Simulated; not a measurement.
`B[SiH](C)S` + HCl → `C[SiH](S)Cl` + BH₃ at 500 K and 1 bar (cleavage of the Si–B bond).

Computed with an electronic-structure code on PBE0-D4/def2-TZVP structures; ΔE is electronic, products minus reactants. CBS: MP2 limit from def2 TZ/QZ plus the TZ coupled-cluster correction, frozen cores. This one scheme is used for every species. Each species was taken in one conformer, which may not be the lowest.

```
      species  CCSD(T)/CBS energy (Eh)  H − E (kJ/mol)  S (J/(mol·K))
 `B[SiH](C)S`               -753.91453           247.4          424.7
          HCl               -460.38127            32.5          201.9
`C[SiH](S)Cl`              -1187.79090           193.7          401.4
          BH₃                -26.55200            86.8          208.8
```

H − E and S are ideal-gas, rigid-rotor, harmonic terms from PBE0-D4/def2-TZVP, for one conformer and one mirror image of each species. 1 Eh = 2625.50 kJ/mol, R = 8.31446 J/(mol·K).

Q: By hand: ΔE, ΔH, ΔS and ΔG.

A: ΔE = (-1187.79090) + (-26.55200) − (-753.91453) − (-460.38127) = -0.04710 Eh = -123.7 kJ/mol. Δ(H − E) = 193.7 + 86.8 − 247.4 − 32.5 = 0.6, so ΔH = -123.1 kJ/mol. ΔS = 401.4 + 208.8 − 424.7 − 201.9 = -16.4 J/(mol·K). ΔG = -123.1 − 500 × (-16.4)/1000 = -114.9 kJ/mol.

Q: By hand: the equilibrium constant, and the temperature at which ΔG would vanish if ΔH and ΔS stayed fixed.

A: log₁₀ K = −ΔG/(RT ln 10) = 12.0. ΔG = 0 at ΔH/ΔS = 7506 K, far beyond where these terms or the molecules hold.

ΔH outweighs TΔS. A doubt of 5 kJ/mol in ΔE shifts log₁₀ K by 0.5 here. Other conformers and mirror images would add mixing entropy, several J/(mol·K) or more a flexible species. These are equilibria of isolated gas molecules and say nothing of rates. Largest T1 diagnostic: 0.011 (customary marks: 0.02 for closed shells, 0.045 for open ones).

Wall times of runs on species here (2 to 11 atoms): PBE0-D4/def2-TZVP relaxation (4 runs), 0.65 s to 1.8 min each; PBE0-D4/def2-TZVP vibrational analysis (4 runs), 1.5 s to 5.8 min each. They ran on 2 threads of Arm Neoverse N1 (where recorded). Some hosts were shared, and the program was a development build.
